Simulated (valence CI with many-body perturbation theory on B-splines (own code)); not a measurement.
## E1 line list for Ac LXXXIV

Method: configuration interaction combined with many-body perturbation theory (CI+MBPT): four valence electrons over a frozen Dirac-Fock core [He], a basis of 11 s, 11 p, 10 d, 8 f, 5 g, 2 h functions for each j, with the one-electron correlation potential Σ1, the two-electron term Σ2, the three-electron term Σ3, Breit, model QED; selected CI, second order for the rest, scaled by the run's own slope (own B-spline code, finite nucleus).

The last digits are not significant, and no measured levels were compared; by estimate large intervals hold to a few tenths of a per cent, small ones and those within an open d or f shell to about a per cent. Among the levels kept, up to 1000 cm⁻¹ of a level comes from second order outside the variational space, and about a tenth of that is noise between levels of different J, which matters for small intervals.

Lines 201 to 250 of 561 in falling wavelength, among levels below 1739.1 Ry, chosen from the strongest by gf and those to the six lowest levels. Wavelengths and rates use the calculated energies. Electric multipoles are in the length gauge, E1 and E2 with the static RPA response of the core. Weak lines are less certain than strong ones. Lines between different terms over intervals too small for the method are left out, as are lines whose strength nearly cancels.

Levels are named by their leading jj configuration (3d3/2^4 stands for four electrons in 3d with j = 3/2), which in mixed levels can hold well under half, so a name can repeat and another be missing. Letters in brackets count levels of one name in rising energy.

| λ vac (Å) | Upper | Lower | A (s⁻¹) | S (a.u.) |
| --- | --- | --- | --- | --- |
| 3.188 | (2s 2p1/2 2p3/2 3d3/2) J=2 [c] | (2s^2 2p1/2 3d3/2) J=2 | 8.09e+13 | 6.47e-03 |
| 3.186 | (2s 2p1/2 2p3/2 3d3/2) J=2 [d] | (2s^2 2p1/2 3d3/2) J=1 | 7.30e+13 | 5.83e-03 |
| 3.186 | (2s 2p1/2 2p3/2 3d3/2) J=1 [d] | (2s^2 2p1/2 3d3/2) J=1 | 7.23e+13 | 3.46e-03 |
| 3.186 | (2p1/2 2p3/2^3) J=1 | (2s 2p1/2 2p3/2^2) J=0 | 2.04e+13 | 9.75e-04 |
| 3.186 | (2s 2p1/2 2p3/2 3p1/2) J=0 | (2s^2 2p1/2 3p1/2) J=1 | 8.75e+13 | 1.40e-03 |
| 3.186 | (2p1/2^2 2p3/2 3d3/2) J=2 | (2s 2p1/2^2 3d3/2) J=2 | 3.13e+13 | 2.50e-03 |
| 3.186 | (2s 2p1/2 2p3/2 3d3/2) J=3 [c] | (2s^2 2p1/2 3d3/2) J=2 | 7.00e+13 | 7.82e-03 |
| 3.185 | (2s 2p1/2 2p3/2 3p1/2) J=1 [b] | (2s^2 2p1/2 3p1/2) J=1 | 8.53e+13 | 4.08e-03 |
| 3.185 | (2s 2p1/2 2p3/2 3s) J=1 [b] | (2s^2 2p1/2 3s) J=1 | 6.51e+13 | 3.11e-03 |
| 3.185 | (2s 2p1/2 2p3/2 3s) J=0 | (2s^2 2p1/2 3s) J=1 | 8.70e+13 | 1.39e-03 |
| 3.184 | (2s 2p1/2 2p3/2 3p1/2) J=2 [c] | (2s^2 2p1/2 3p1/2) J=1 | 7.87e+13 | 6.27e-03 |
| 3.183 | (2s 2p1/2 2p3/2 3p1/2) J=1 [c] | (2s^2 2p1/2 3p1/2) J=0 | 8.27e+13 | 3.95e-03 |
| 3.182 | (2s 2p1/2 2p3/2 3d5/2) J=2 [c] | (2s^2 2p1/2 3d5/2) J=3 | 1.03e+13 | 8.23e-04 |
| 3.182 | (2s 2p1/2 2p3/2 3s) J=1 [b] | (2s^2 2p1/2 3s) J=0 | 1.81e+13 | 8.62e-04 |
| 3.182 | (2s 2p1/2 2p3/2 3d5/2) J=3 [d] | (2s^2 2p1/2 3d5/2) J=3 | 7.85e+13 | 8.74e-03 |
| 3.181 | (2p1/2^2 2p3/2 3d3/2) J=2 | (2s 2p1/2^2 3d3/2) J=1 | 2.80e+13 | 2.23e-03 |
| 3.181 | (2s 2p1/2 2p3/2 3p3/2) J=0 [b] | (2s^2 2p1/2 3p3/2) J=1 | 8.73e+13 | 1.39e-03 |
| 3.179 | (2p1/2^2 2p3/2 3p1/2) J=1 | (2s 2p1/2^2 3p1/2) J=0 | 4.11e+13 | 1.95e-03 |
| 3.179 | (2s 2p1/2 2p3/2 3d3/2) J=1 [c] | (2s^2 2p1/2 3d3/2) J=2 | 7.74e+13 | 3.68e-03 |
| 3.179 | (2p1/2^2 2p3/2 3d5/2) J=3 | (2s 2p1/2^2 3d5/2) J=2 | 2.37e+13 | 2.63e-03 |
| 3.178 | (2p1/2^2 2p3/2 3d3/2) J=3 | (2s 2p1/2^2 3d3/2) J=2 | 5.27e+13 | 5.85e-03 |
| 3.178 | (2p1/2^2 2p3/2 3p1/2) J=1 | (2s 2p1/2^2 3p1/2) J=1 | 2.08e+13 | 9.88e-04 |
| 3.178 | (2p1/2^2 2p3/2 3p1/2) J=2 | (2s 2p1/2^2 3p1/2) J=1 | 6.08e+13 | 4.81e-03 |
| 3.177 | (2p1/2^2 2p3/2 3d5/2) J=2 | (2s 2p1/2^2 3d5/2) J=3 | 1.41e+13 | 1.12e-03 |
| 3.177 | (2s 2p1/2 2p3/2 3d5/2) J=2 [d] | (2s^2 2p1/2 3d5/2) J=3 | 7.52e+13 | 5.95e-03 |
| 3.177 | (2s 2p1/2 2p3/2 3d5/2) J=2 [c] | (2s^2 2p1/2 3d5/2) J=2 | 6.66e+13 | 5.27e-03 |
| 3.176 | (2s 2p1/2 2p3/2 3d3/2) J=0 [b] | (2s^2 2p1/2 3d3/2) J=1 | 8.58e+13 | 1.36e-03 |
| 3.176 | (2s 2p1/2 2p3/2 3p3/2) J=2 [d] | (2s^2 2p1/2 3p3/2) J=2 | 7.35e+13 | 5.81e-03 |
| 3.176 | (2s 2p1/2 2p3/2 3s) J=1 [c] | (2s^2 2p1/2 3s) J=1 | 2.00e+13 | 9.47e-04 |
| 3.175 | (2s 2p1/2 2p3/2 3p3/2) J=1 [c] | (2s^2 2p1/2 3p3/2) J=1 | 5.76e+13 | 2.73e-03 |
| 3.175 | (2s 2p1/2 2p3/2 3d5/2) J=1 [c] | (2s^2 2p1/2 3d5/2) J=2 | 7.65e+13 | 3.63e-03 |
| 3.174 | (2s 2p1/2 2p3/2 3s) J=2 [c] | (2s^2 2p1/2 3s) J=1 | 7.65e+13 | 6.04e-03 |
| 3.174 | (2s 2p1/2 2p3/2 3p3/2) J=1 [c] | (2s^2 2p1/2 3p3/2) J=2 | 2.28e+13 | 1.08e-03 |
| 3.173 | (2s 2p1/2 2p3/2 3s) J=1 [c] | (2s^2 2p1/2 3s) J=0 | 6.05e+13 | 2.86e-03 |
| 3.171 | (2s 2p1/2 2p3/2 3d5/2) J=2 [d] | (2s^2 2p1/2 3d5/2) J=2 | 8.18e+12 | 6.44e-04 |
| 3.171 | (2s 2p1/2 2p3/2^2) J=0 | (2s^2 2p1/2 2p3/2) J=1 | 6.47e+13 | 1.02e-03 |
| 3.169 | (2s 2p1/2 2p3/2 3p3/2) J=1 [d] | (2s^2 2p1/2 3p3/2) J=1 | 2.13e+13 | 1.01e-03 |
| 3.169 | (2p1/2^2 2p3/2 3d3/2) J=1 | (2s 2p1/2^2 3d3/2) J=1 | 5.23e+13 | 2.46e-03 |
| 3.168 | (2s 2p1/2 2p3/2 3p3/2) J=1 [d] | (2s^2 2p1/2 3p3/2) J=2 | 5.64e+13 | 2.65e-03 |
| 3.167 | (2p1/2^2 2p3/2 3s) J=2 | (2s 2p1/2^2 3s) J=1 | 6.02e+13 | 4.72e-03 |
| 3.165 | (2p1/2^2 2p3/2 3p3/2) J=2 | (2s 2p1/2^2 3p3/2) J=1 | 2.73e+13 | 2.14e-03 |
| 3.164 | (2p1/2^2 2p3/2 3d5/2) J=1 | (2s 2p1/2^2 3d5/2) J=2 | 6.32e+13 | 2.96e-03 |
| 3.163 | (2s 2p1/2^2 2p3/2) J=1 | (2s^2 2p1/2^2) J=0 | 8.39e+13 | 3.93e-03 |
| 3.162 | (2p1/2^2 2p3/2 3d5/2) J=3 | (2s 2p1/2^2 3d5/2) J=3 | 3.43e+13 | 3.75e-03 |
| 3.162 | (2p1/2^2 2p3/2 3d3/2) J=0 | (2s 2p1/2^2 3d3/2) J=1 | 6.45e+13 | 1.01e-03 |
| 3.162 | (2s 2p1/2 2p3/2^2) J=1 [a] | (2s^2 2p1/2 2p3/2) J=2 | 1.34e+13 | 6.28e-04 |
| 3.161 | (2p1/2^2 2p3/2 3p3/2) J=2 | (2s 2p1/2^2 3p3/2) J=2 | 3.14e+13 | 2.45e-03 |
| 3.157 | (2p1/2^2 2p3/2 3s) J=1 | (2s 2p1/2^2 3s) J=1 | 1.98e+13 | 9.23e-04 |
| 3.157 | (2s 2p1/2 2p3/2^2) J=2 [b] | (2s^2 2p1/2 2p3/2) J=2 | 1.17e+14 | 9.06e-03 |
| 3.152 | (2s 2p1/2 2p3/2^2) J=1 [b] | (2s^2 2p1/2 2p3/2) J=2 | 6.58e+13 | 3.05e-03 |

The run behind this took 88 s of wall time on one thread of Arm Neoverse V2. The host was shared with other jobs.
